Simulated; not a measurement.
Cl II, 16 electrons, occupied as [Ne] 3s2 3p4.

Method: non-relativistic Kohn-Sham, revPBE, spin-polarised, spherical densities, point nucleus; open shells are filled with parallel spins first; computed with a radial shooting solver on a logarithmic mesh with Libxc functionals.

Energy parts (eV):
part                      energy
total                 -12506.319
kinetic                12491.828
electron-nucleus      -29564.336
Hartree                 5321.592
exchange-correlation    -755.402

Orbitals (lengths in bohr, moments of r in powers of bohr; <r^-3> diverges for s and p1/2; r(max) is where P^2 peaks):
| orbital | occ. | eigenvalue (eV) | r(max) | <r> | <r^4> | <r^-3> |
|---|---|---|---|---|---|---|
| 1s up | 1 | -2753.998 | 0.05990 | 0.09140 | 0.0003245 | - |
| 1s down | 1 | -2753.654 | 0.05989 | 0.09139 | 0.0003243 | - |
| 2s up | 1 | -263.8764 | 0.3635 | 0.4459 | 0.1007 | - |
| 2s down | 1 | -263.5824 | 0.3637 | 0.4458 | 0.1002 | - |
| 2p up | 3 | -204.4232 | 0.3023 | 0.4073 | 0.09123 | 101.1 |
| 2p down | 3 | -203.9751 | 0.3026 | 0.4072 | 0.09067 | 100.9 |
| 3s up | 1 | -32.8589 | 1.274 | 1.491 | 10.72 | - |
| 3s down | 1 | -30.5559 | 1.275 | 1.502 | 11.30 | - |
| 3p up | 3 | -20.2943 | 1.390 | 1.692 | 20.08 | 8.588 |
| 3p down | 1 | -18.1499 | 1.398 | 1.728 | 22.83 | 8.352 |

The highest occupied level is 3p down at -18.150 eV. For comparison, the ionisation energy in NIST's Atomic Spectra Database is 23.814 eV (measured). In exact Kohn-Sham theory the highest level is minus the ionisation energy, but local and semilocal functionals leave it too shallow, through self-interaction and a potential that decays too fast; potentials with the right tail come closer. Virial ratio -V/T = 2.00116. Summed over all electrons, <r^2> = 20.55 bohr^2, which gives a Langevin (diamagnetic) susceptibility term of -16.3 x 10^-6 cm^3/mol. The density falls to 0.001 e/bohr^3 at r = 3.56 bohr. Spin moment in Bohr magnetons: 2. The spin density at the nucleus is -0.0651 e/bohr^3 (1s -0.2522, 2s 0.1242, 3s 0.0629), a Fermi contact field of -3.41 T.

The run behind this took 0.13 s (wall time) on one thread (processor not recorded).
